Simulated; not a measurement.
The numbers below are computed, except where a source is named.
Q: Species: Cn. Configuration: [Rn] 5f14 6d10 7s2 (a chosen configuration; the ground configuration is not known). Level of theory: Dirac Kohn-Sham, XLYP, spin-unpolarised, spherical densities, finite nucleus; Fermi nuclear charge, rms radius 6.07 fm (estimated from 0.836 A^(1/3) + 0.57 fm) (a radial shooting solver on a logarithmic mesh with Libxc functionals). Some entries of the table are withheld. Estimate them.

orbital,occ.,eigenvalue (Ry),<r> (bohr)
1s1/2,2,-14064.57,0.009825
2s1/2,2,-2856.747,0.04027
2p1/2,2,-2786.238,0.03121
2p3/2,4,-1989.229,0.04461
3s1/2,2,-764.5927,0.1068
3p1/2,2,-729.3042,0.09861
3p3/2,4,-536.7363,0.1225
3d3/2,4,-480.5798,0.1044
3d5/2,6,-447.6686,0.1108
4s1/2,2,-217.7589,0.2292
4p1/2,2,-200.3448,0.2245
4p3/2,4,-145.5352,0.2681
4d3/2,4,-118.2500,0.2595
4d5/2,6,-109.3965,0.2711
4f5/2,6,-73.58653,0.2503
4f7/2,8,-70.98376,0.2557
5s1/2,2,-56.04595,0.4538
5p1/2,2,-48.24063,0.4609
5p3/2,4,-32.57028,0.5466
5d3/2,4,-21.15427,(1)
5d5/2,6,-18.93644,(2)
6s1/2,2,-9.87486,0.9307
6p1/2,2,-7.07217,0.9938
5f5/2,6,-5.50614,(3)
5f7/2,8,-5.04187,(4)
6p3/2,4,-3.84903,1.232
6d3/2,4,-0.73754,1.668
7s1/2,2,-0.67980,2.480
6d5/2,6,-0.50435,1.833

A: 
(1) 5d3/2 <r> (bohr): 0.5783
(2) 5d5/2 <r> (bohr): 0.6040
(3) 5f5/2 <r> (bohr): 0.7032
(4) 5f7/2 <r> (bohr): 0.7202

Time and hardware: the calculation behind this took 0.28 s of wall time on one thread (processor not recorded).
